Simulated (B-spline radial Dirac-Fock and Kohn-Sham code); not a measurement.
# Cf: photoemission with Al Kα (taken as 1486.9 eV) photons

System: the free californium atom, [Rn] 5f9 7s2 7p1 (not the ground configuration).

The computed values come from an atomic code on a B-spline grid: the independent-particle Dirac-Slater model, thresholds from Dirac-Fock. The asymmetry parameter β is from the dipole term alone. Kinetic energies are from the vacuum level. Open shells are spread statistically over j, without multiplet splitting.

The last column is dσ/dΩ = σ/(4π) · [1 + β P₂(cos θ)] at θ = 0° from the polarisation vector of linearly polarised light.

| subshell | electrons | binding (eV) | kinetic (eV) | σ (kb) | β | dσ/dΩ (kb/sr) |
| --- | --- | --- | --- | --- | --- | --- |
| 4p3/2 | 4 | 1310.6 | 176.3 | 120 | 0.09 | 10.4 |
| 4d3/2 | 4 | 1009.7 | 477.2 | 169 | 0.21 | 16.2 |
| 4d5/2 | 6 | 949.9 | 537.0 | 265 | 0.64 | 34.7 |
| 4f5/2 | 6 | 551.8 | 935.1 | 414 | 0.82 | 59.8 |
| 4f7/2 | 8 | 536.0 | 950.9 | ? | ? | ? |
| 5s | 2 | 435.3 | 1051.6 | 11.1 | 1.39 | 2.12 |
| 5p1/2 | 2 | 355.9 | 1131.0 | 9.17 | 1.11 | 1.54 |
| 5p3/2 | 4 | 272.6 | 1214.3 | 37.7 | 1.14 | 6.42 |
| 5d3/2 | 4 | 154.0 | 1332.9 | 40.6 | 0.92 | 6.20 |
| 5d5/2 | 6 | 141.4 | 1345.5 | 60.3 | 1.23 | 10.7 |
| 5f5/2 | 3.86 | 15.41 | 1471.5 | 25.1 | 1.05 | 4.10 |
| 5f7/2 | 5.14 | 13.65 | 1473.3 | 31.4 | 1.07 | 5.16 |
| 6s | 2 | 71.24 | 1415.7 | 2.57 | 1.47 | 0.505 |
| 6p1/2 | 2 | 45.07 | 1441.8 | 1.87 | 1.27 | 0.338 |
| 6p3/2 | 4 | 30.82 | 1456.1 | 6.17 | 1.23 | 1.09 |
| 7s | 2 | 7.39 | 1479.5 | 0.293 | 1.48 | 0.0578 |
| 7p1/2 | 0.33 | 4.23 | 1482.7 | 0.0205 | 1.29 | 0.00374 |
| 7p3/2 | 0.67 | 3.42 | 1483.5 | 0.0518 | 1.24 | 0.00924 |

Question: What are σ and β for 4f7/2?

Answer: σ = 529 kb, the largest of all subshells and 31 % of the total, and β = 0.85, which gives dσ/dΩ = 77.9 kb/sr.
